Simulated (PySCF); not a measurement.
H2Be, triplet, at a GFN2-xTB geometry (such geometries of metal compounds can be far from the true shape) (a higher spin typed on purpose: for a closed-shell molecule this is an excited state).

The PySCF input:
```python
from pyscf import gto, scf, dft

mol = gto.M(
    atom='''
Be   -0.053150    0.269407    0.240314
H     0.485916   -1.040448    0.165693
H    -0.273315   -0.037181   -1.126950
''',
    basis='def2-tzvp',
    charge=0,
    spin=2,
    verbose=4,
)

mf = dft.UKS(mol)
mf.xc = 'pbe0'
mf.kernel()
mf.analyze()
```

Question: What does this run give for the HOMO energy, <S^2>, total energy, number of basis functions, nuclear repulsion energy, dipole moment?

Answer: 
```yaml
HOMO energy: -5.24 eV
"<S^2>": 2.006
total_energy: -15.7422 Eh
number_of_basis_functions: 31
nuclear_repulsion_energy: 3.2780 Eh
dipole_moment: 1.10 D
```

These values belong to the state on which the SCF converged, which isn't shown to be the lowest.
